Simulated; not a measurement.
Two members of one family (Series InMe2X), computed with an electronic-structure code in the gas phase; def2 core potentials for I, In, no spin–orbit coupling. The two geometries come from different levels. Binding counts from free atoms in the multiplicity of their measured ground term, without zero-point energy. A dash marks a value that wasn't run or was left out as unsound. The structures are stationary points that may keep the symmetry of their start. Remarks come from the PBE and PBE0 runs and from stability tests at other levels; not every state was tested. HOMO above LUMO (over both spins in singlets and doublets, within one spin in higher multiplets; at PBE or PBE0), or a gap under 0.15 eV within one spin, warns that the state may not be the lowest or that an electron is smeared out.

First: InMe2F (singlet, charge 0, B3LYP-D4/def2-SVP geometry).

```tsv
atom	x (Å)	y (Å)	z (Å)
In1	0.392	0.106	-0.182
C2	0.710	-1.309	1.428
H3	0.234	-2.269	1.181
H4	0.270	-0.928	2.362
H5	1.791	-1.454	1.558
C6	-1.186	1.179	-1.208
H7	-1.669	1.883	-0.515
H8	-1.944	0.476	-1.583
H9	-0.744	1.732	-2.048
F10	2.147	0.583	-0.994
```

```json
{"level": "PBE-D4/def2-SVP", "HOMO (eV)": "-6.26", "LUMO (eV)": "-1.62", "gap (eV)": "4.64", "vertical IE (eV)": "–", "vertical triplet (eV)": "–", "binding per atom (eV)": "3.60"}
{"level": "PBE-D4/def2-TZVP", "HOMO (eV)": "-6.46", "LUMO (eV)": "-1.75", "gap (eV)": "4.71", "vertical IE (eV)": "9.39", "vertical triplet (eV)": "4.60", "binding per atom (eV)": "3.61"}
{"level": "r2SCANh-D4/def2-TZVP", "HOMO (eV)": "-7.18", "LUMO (eV)": "-1.24", "gap (eV)": "5.94", "vertical IE (eV)": "–", "vertical triplet (eV)": "–", "binding per atom (eV)": "3.55"}
{"level": "PBE0-D4/def2-TZVP", "HOMO (eV)": "-7.69", "LUMO (eV)": "-1.04", "gap (eV)": "6.66", "vertical IE (eV)": "9.67", "vertical triplet (eV)": "4.91", "binding per atom (eV)": "3.55"}
{"level": "ωB97X-V/def2-TZVP", "HOMO (eV)": "-9.94", "LUMO (eV)": "0.70", "gap (eV)": "10.64", "vertical IE (eV)": "–", "vertical triplet (eV)": "–", "binding per atom (eV)": "3.57"}
```

Remarks: gap within one spin near zero at PBE or PBE0 (triplet).

Second: InMe2I (singlet, charge 0, PBE0-D4/def2-SVP geometry).

```xyz
10

In    0.323    0.049    0.342
C     0.313    1.712   -1.025
H    -0.656    2.233   -0.973
H     0.459    1.356   -2.056
H     1.117    2.407   -0.757
C    -0.790   -1.784    0.519
H    -0.483   -2.308    1.434
H    -0.593   -2.426   -0.353
H    -1.868   -1.574    0.558
I     2.177    0.335    2.311
```

Question: Estimate how these quantities change from the first to the second (second minus first).

Answer: 
```tsv
level	Δ HOMO (eV)	Δ LUMO (eV)	Δ gap (eV)	Δ vertical IE (eV)	Δ vertical triplet (eV)	Δ binding per atom (eV)
PBE-D4/def2-SVP	0.55	-0.39	-0.94	–	–	-0.19
PBE-D4/def2-TZVP	0.62	-0.33	-0.95	-0.84	-0.60	-0.19
r2SCANh-D4/def2-TZVP	0.67	-0.38	-1.04	–	–	-0.17
PBE0-D4/def2-TZVP	0.76	-0.35	-1.10	-0.83	-0.58	-0.16
ωB97X-V/def2-TZVP	0.79	-0.34	-1.13	–	–	-0.18
```

Wall-clock times with 10 atoms in the input: PBE-D4/def2-SVP single point (2 runs), 0.95 to 1.2 s each; PBE-D4/def2-TZVP single point (6 runs), 1.9 to 8.5 s each; r2SCANh-D4/def2-TZVP single point (2 runs), 3.9 to 4.7 s each; PBE0-D4/def2-TZVP single point (6 runs), 2.8 to 15 s each; wB97X-V/def2-TZVP single point (2 runs), 8 s each; PBE0-D4/def2-SVP relaxation, 11 s; B3LYP-D4/def2-SVP relaxation, 21 s. They ran on 4 threads of Arm Neoverse V1 or Intel Xeon at 2.5 GHz. Launch command: `dft run in.yaml --threads 4 --pin off --events-out ev --progress --plain --max-ram 3916MiB`. The times give a sense of scale, and aren't a controlled comparison. The hosts were shared, and the program was a development build.
